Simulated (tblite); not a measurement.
C5H11NSeSi.
Atom-mapped SMILES: `[CH:1]#[C:2][Si@:3]([CH3:4])([SeH:5])[N:6]([CH3:7])[CH3:8]` (hydrogens: H9 on C1; H10, H11, H12 on C4; H13 on Se5; H14, H15, H16 on C7; H17, H18, H19 on C8)

Computed with GFN2-xTB (tblite), gas phase: L-BFGS steps from a force-field or distance-geometry start until the largest atomic force falls under 0.01 eV/Å.

Step 83: E = -655.7669 eV
```
atom  x, y, z in Å  |  force x, y, z in eV/Å
C1     -0.9920    2.4973    1.8488    0.015  -0.017  -0.014
C2     -0.3689    1.6723    1.2329   -0.014   0.045   0.006
Si3     0.5681    0.4548    0.1751    0.002   0.002   0.000
C4      1.7313   -0.5475    1.2873    0.003  -0.004  -0.010
Se5     1.7986    1.6897   -1.3557   -0.015   0.006   0.015
N6     -0.4083   -0.5916   -0.7733   -0.026  -0.003   0.020
C7     -0.9880   -1.7866   -0.2118   -0.005  -0.019   0.003
C8     -1.1558   -0.0872   -1.8982    0.009  -0.008   0.006
H9     -1.5292    3.2127    2.4038   -0.002  -0.007   0.005
H10     2.1563   -1.3883    0.7484    0.017  -0.002   0.034
H11     2.5475    0.0752    1.6400   -0.022  -0.020   0.003
H12     1.2008   -0.9224    2.1559    0.035  -0.010  -0.012
H13     2.8859    1.9186   -0.4540   -0.002   0.003  -0.005
H14    -1.0910   -2.5414   -0.9953   -0.010   0.000   0.001
H15    -0.3442   -2.1819    0.5681    0.002   0.021   0.005
H16    -1.9793   -1.5991    0.2181    0.014   0.025  -0.026
H17    -2.1714    0.2107   -1.6118    0.016  -0.021  -0.004
H18    -0.6495    0.7823   -2.3160   -0.002  -0.007  -0.015
H19    -1.2206   -0.8584   -2.6697   -0.017   0.016  -0.011
```

Step 84: E = -655.7672 eV
```
atom  x, y, z in Å  |  force x, y, z in eV/Å
C1     -0.9899    2.4949    1.8519    0.019  -0.018  -0.008
C2     -0.3659    1.6714    1.2347   -0.028   0.056   0.014
Si3     0.5678    0.4545    0.1751    0.009   0.005  -0.021
C4      1.7311   -0.5464    1.2870    0.010  -0.009  -0.001
Se5     1.7954    1.6900   -1.3588   -0.030  -0.001   0.008
N6     -0.4105   -0.5907   -0.7720   -0.014  -0.010   0.021
C7     -0.9914   -1.7849   -0.2099   -0.008  -0.009   0.001
C8     -1.1533   -0.0888   -1.9008    0.012  -0.011   0.011
H9     -1.5254    3.2083    2.4106   -0.005  -0.004   0.002
H10     2.1632   -1.3831    0.7478    0.019  -0.009   0.025
H11     2.5421    0.0789    1.6463   -0.013  -0.012   0.002
H12     1.1992   -0.9271    2.1517    0.027  -0.014  -0.004
H13     2.8829    1.9204   -0.4597    0.014   0.006   0.007
H14    -1.0958   -2.5398   -0.9931   -0.007  -0.003   0.002
H15    -0.3472   -2.1799    0.5699   -0.007   0.019   0.004
H16    -1.9829   -1.5954    0.2191    0.020   0.021  -0.021
H17    -2.1698    0.2087   -1.6183    0.007  -0.017  -0.008
H18    -0.6458    0.7799   -2.3183   -0.002  -0.002  -0.015
H19    -1.2137   -0.8617   -2.6706   -0.024   0.012  -0.019
```

Step 85: E = -655.7676 eV
```
atom  x, y, z in Å  |  force x, y, z in eV/Å
C1     -0.9864    2.4926    1.8581    0.021  -0.016   0.000
C2     -0.3644    1.6709    1.2367   -0.034   0.061   0.017
Si3     0.5664    0.4548    0.1743    0.011   0.006  -0.030
C4      1.7302   -0.5445    1.2863    0.016  -0.013   0.009
Se5     1.7907    1.6913   -1.3616   -0.036  -0.003   0.002
N6     -0.4128   -0.5903   -0.7713    0.002  -0.015   0.014
C7     -0.9955   -1.7828   -0.2074   -0.009   0.005  -0.004
C8     -1.1495   -0.0924   -1.9054    0.010  -0.012   0.011
H9     -1.5180    3.2044    2.4227   -0.007  -0.004  -0.002
H10     2.1727   -1.3754    0.7470    0.020  -0.012   0.014
H11     2.5335    0.0846    1.6554   -0.002  -0.004   0.000
H12     1.1964   -0.9336    2.1458    0.016  -0.017   0.004
H13     2.8802    1.9216   -0.4660    0.021   0.008   0.015
H14    -1.1048   -2.5374   -0.9901   -0.001  -0.005   0.003
H15    -0.3494   -2.1781    0.5707   -0.016   0.013   0.005
H16    -1.9854   -1.5891    0.2232    0.019   0.013  -0.013
H17    -2.1675    0.2042   -1.6287   -0.005  -0.011  -0.009
H18    -0.6411    0.7755   -2.3234   -0.001   0.001  -0.012
H19    -1.2050   -0.8671   -2.6736   -0.025   0.005  -0.023
```

Question: Estimate the geometry and energy of step 86. (The exact step hangs on the optimiser's Hessian estimate; all steps are aligned on step 85, rigid shifts and turns removed.)

Answer: E = -655.7679 eV, largest force 0.042 eV/Å
```
atom  x, y, z in Å  |  force x, y, z in eV/Å
C1     -0.9831    2.4903    1.8649    0.014   0.000   0.014
C2     -0.3642    1.6700    1.2389   -0.018   0.038  -0.001
Si3     0.5652    0.4553    0.1731    0.007   0.003  -0.021
C4      1.7297   -0.5428    1.2858    0.015  -0.014   0.014
Se5     1.7853    1.6929   -1.3640   -0.027   0.001   0.000
N6     -0.4149   -0.5903   -0.7708    0.019  -0.012  -0.002
C7     -0.9996   -1.7807   -0.2050   -0.006   0.014  -0.007
C8     -1.1457   -0.0963   -1.9102    0.003  -0.008   0.004
H9     -1.5103    3.2011    2.4347   -0.013  -0.001  -0.002
H10     2.1827   -1.3679    0.7468    0.020  -0.013   0.002
H11     2.5249    0.0901    1.6648    0.010   0.006  -0.003
H12     1.1942   -0.9405    2.1398    0.003  -0.021   0.012
H13     2.8786    1.9235   -0.4725    0.016   0.005   0.014
H14    -1.1140   -2.5355   -0.9866    0.005  -0.007   0.003
H15    -0.3521   -2.1761    0.5717   -0.021   0.007   0.007
H16    -1.9874   -1.5822    0.2271    0.007   0.008  -0.003
H17    -2.1652    0.1994   -1.6395   -0.013  -0.005  -0.007
H18    -0.6367    0.7711   -2.3289    0.000   0.001  -0.005
H19    -1.1972   -0.8721   -2.6774   -0.020  -0.003  -0.019
```

The energy changes by -0.0003 eV. The first-order estimate −F·Δx gives -0.0005 eV and the mean of the old and new forces, exact on a quadratic surface, -0.0003 eV. The step makes an angle of 84° with the force vector and moves no atom by more than 0.015 Å.

The cost below is that of the whole relaxation. The run took 1.9 s on an Arm Neoverse N1 with one thread, no GPU, shared host.
